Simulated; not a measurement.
Reactions of Al2H6SSi (`[AlH2][S][AlH][SiH3]`).

Gas-phase electronic energies from the program, PBE0-D4/def2-TZVP geometries. CCSD(T)/CBS adds triple-zeta CCSD(T) − MP2 to the extrapolated MP2 energy (def2 sets, frozen cores). This one scheme is used for every species. DFT in def2-TZVPP. For As outer-core shells are correlated without core-valence functions, which leaves a few kJ/mol of doubt a bond. Scalar relativity is left out up to krypton. One conformer a species, not always the lowest. Close contacts that the SMILES don't draw, and that count in the energies: H···Al 2.01 Å in `[AlH2][S][AlH][SiH3]`.

```json
{"reaction": "`[AlH2][S][AlH][SiH3]` + `[CH2]1[NH][AlH]1` → `[AlH2][N]1[CH2][AlH]1` + `[SiH3][AlH][SH]`", "ωB97M-V (kcal/mol)": "5.7", "HF/CBS(def2) (kcal/mol)": "-1.5", "PBE-D4 (kcal/mol)": "7.7", "r2SCAN-D4 (kcal/mol)": "6.7"}
{"reaction": "`[AlH2][S][AlH][SiH3]` + `N[SiH](N)O` → `N[SiH](N)O[SiH3]` + `[AlH2][S][AlH2]`", "ωB97M-V (kcal/mol)": "-22.1", "HF/CBS(def2) (kcal/mol)": "-34.5", "PBE-D4 (kcal/mol)": "-13.5", "r2SCAN-D4 (kcal/mol)": "-18.9"}
{"reaction": "`[AlH2][S][AlH][SiH3]` + `[OH][Zn][O][SiH3]` → `[SiH3][O][Zn][O][SiH3]` + `[AlH2][S][AlH2]`", "ωB97M-V (kcal/mol)": "-22.2", "HF/CBS(def2) (kcal/mol)": "-36.5", "PBE-D4 (kcal/mol)": "-12.8", "r2SCAN-D4 (kcal/mol)": "-18.7"}
{"reaction": "`[AlH2][S][AlH][SiH3]` + H₂O → `[OH][AlH2]` + `[SiH3][AlH][SH]`", "ωB97M-V (kcal/mol)": "-2.7", "HF/CBS(def2) (kcal/mol)": "-10.9", "PBE-D4 (kcal/mol)": "0.2", "r2SCAN-D4 (kcal/mol)": "-1.6"}
{"reaction": "`[AlH2][S][AlH][SiH3]` + `C[AsH][SiH3]` → `[SiH3]C[AsH][SiH3]` + `[AlH2][S][AlH2]`", "ωB97M-V (kcal/mol)": "2.9", "HF/CBS(def2) (kcal/mol)": "-3.1", "PBE-D4 (kcal/mol)": "8.4", "r2SCAN-D4 (kcal/mol)": "6.2"}
{"reaction": "`[AlH2][S][AlH][SiH3]` + `C=N` → `C=[N][AlH][SiH3]` + `[AlH2][SH]`", "ωB97M-V (kcal/mol)": "11.5", "HF/CBS(def2) (kcal/mol)": "4.7", "PBE-D4 (kcal/mol)": "12.2", "r2SCAN-D4 (kcal/mol)": "11.4"}
```

Task: Give the CCSD(T)/CBS values in the same order. (Best estimate.)

Result: the program gave: 5.4, -21.6, -22.1, -1.9, 3.1, 12.1 kcal/mol.

Largest T1 diagnostic: 0.016, for `[OH][Zn][O][SiH3]`.

Wall times of runs on species here (3 to 13 atoms): PBE0-D4/def2-TZVPP single point (16 runs), 0.2 to 8.5 s each on 2 to 4 threads, plus one NVIDIA H100 GPU for 2 of the runs; PBE0-D4/def2-TZVP vibrational analysis (14 runs), 0.8 s to 4.4 min each on 2 to 4 threads, plus one NVIDIA H100 GPU for one of the runs. They ran on various AMD EPYC, Arm Neoverse and Intel Xeon processors (where recorded). Some hosts and some GPUs were shared with other jobs. The program was a development build.
